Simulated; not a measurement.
Results of a calculation; reference values are marked as such.
These are the eigenvalues of the occupied orbitals of an atom or ion with whole-number occupations (hartree). Level of theory: Dirac Kohn-Sham, PBE, spin-unpolarised, spherical densities, finite nucleus; Fermi nuclear charge, rms radius of each element as measured or else 0.836 A^(1/3) + 0.57 fm (a radial shooting solver on a logarithmic mesh with Libxc functionals).

1s1/2: -7765.169
2s1/2: -1615.803
2p1/2: -1581.750
2p3/2: -1092.270
3s1/2: -445.2247
3p1/2: -427.1299
3p3/2: -308.0046
3d3/2: -278.2845
3d5/2: -258.9255
4s1/2: -137.7979
4p1/2: -128.5944
4p3/2: -94.22266
4d3/2: -79.63800
4d5/2: -74.31817
4f5/2: -55.23352
4f7/2: -53.64871
5s1/2: -45.43744
5p1/2: -41.18796
5p3/2: -31.03017
5d3/2: -24.75152
5d5/2: -23.33884
6s1/2: -17.69735
6p1/2: -15.98926
5f5/2: -15.78589
5f7/2: -15.45466
6p3/2: -13.23856

Which element is it, and in what charge state? The configuration may be excited.

Answer. Z = 116, livermorium, charge +17: Lv17+ in [Hg] 5f14 6p(1/2: 1, 3/2: 4). The list shows which subshells hold electrons but not how many an open one holds; the 1s level, -7765.2 hartree, gives Z - s = 124.6 by -(Z - s)^2/2, which with screening and relativity narrows Z to a few neighbours, and the depths of the outer levels then fix element, charge and occupations together.

Timing: the calculation behind this took 0.25 s of wall time on one thread (processor not recorded).
